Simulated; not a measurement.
Compare A (`CB(C)[SiH3]`) with its isomer B (`B[SiH](C)C`).

Program: an electronic-structure code. Geometries: PBE0-D4/def2-TZVP. ΔE: electronic, gas phase. CBS: MP2 limit from def2 TZ/QZ plus the TZ coupled-cluster correction, frozen cores. Functionals use def2-TZVPP. B3LYP here is the variant with VWN-RPA as its local correlation; programs differ in this.

A:

Z-matrix (Å, degrees):
```
C
B 1 1.561
H 1 1.092 2 115.9
H 1 1.103 2 104.3 3 115.7
H 1 1.094 2 114.1 3 -129.1
C 2 1.560 1 120.7 3 153.1
Si 2 2.032 1 118.6 3 -25.5
H 6 1.094 2 114.5 1 17.0
H 6 1.093 2 114.8 1 145.5
H 6 1.103 2 105.1 1 -99.5
H 7 1.491 2 114.5 1 -162.0
H 7 1.493 2 111.8 1 -38.9
H 7 1.495 2 108.5 1 78.3
```

B:

Z-matrix (Å, degrees):
```
Si
C 1 1.879
C 1 1.879 2 110.5
B 1 2.009 2 113.7 3 129.2
H 1 1.503 2 108.3 3 -118.4
H 2 1.092 1 110.9 3 177.5
H 2 1.093 1 110.9 3 -62.7
H 2 1.093 1 111.1 3 57.1
H 3 1.093 1 110.9 2 62.7
H 3 1.093 1 111.1 2 -57.2
H 3 1.092 1 110.9 2 -177.5
H 4 1.198 1 121.7 2 -156.0
H 4 1.198 1 121.7 2 28.0
```

Problem. Which isomer does CCSD(T)/CBS put lower? Give the gap. (An estimate is asked.)

Solution. The program gave: A, by 5.8 kcal/mol.

Problem. Give E(B) − E(A) in kcal/mol with r2SCAN-D4, B3LYP, PBE-D4, MP2/def2-TZVPP, HF/def2-TZVPP, CCSD/def2-TZVPP, CCSD(T)/def2-TZVPP. (Best estimate.)

Solution. The program gave: r2SCAN-D4 7.5, B3LYP 7.1, PBE-D4 8.5, MP2/def2-TZVPP 5.6, HF/def2-TZVPP 4.8, CCSD/def2-TZVPP 5.8, CCSD(T)/def2-TZVPP 6.0. None reverses the order clearly.

Largest T1 diagnostic: 0.011.

From PBE to PBE0 (25 % exact exchange), in def2-TZVPP and without D4, E(B) − E(A) moves by −0.9 kcal/mol. In def2-TZVPP, CCSD(T) changes the Hartree–Fock value by +1.3 kcal/mol (the triples alone add +0.3 kcal/mol) and MP2 changes it by +0.9 kcal/mol.

Wall-clock times of runs on species here (13 atoms): PBE-D4/def2-TZVPP single point (2 runs), 1.7 to 1.9 s each; PBE0-D4/def2-TZVPP single point (2 runs), 1.8 to 2.2 s each; r2SCAN-D4/def2-TZVPP single point (2 runs), 2.6 to 3.5 s each; PBE0-D4/def2-TZVP relaxation (2 runs), 12 to 44 s each; CCSD(T)/def2-TZVPP single point (2 runs), 44 to 86 s each; PBE0-D4/def2-TZVP vibrational analysis, 1.8 min. They ran on 4 threads of Arm Neoverse V2 or Intel Xeon Platinum 8375C. The hosts were shared, and the program was a development build.
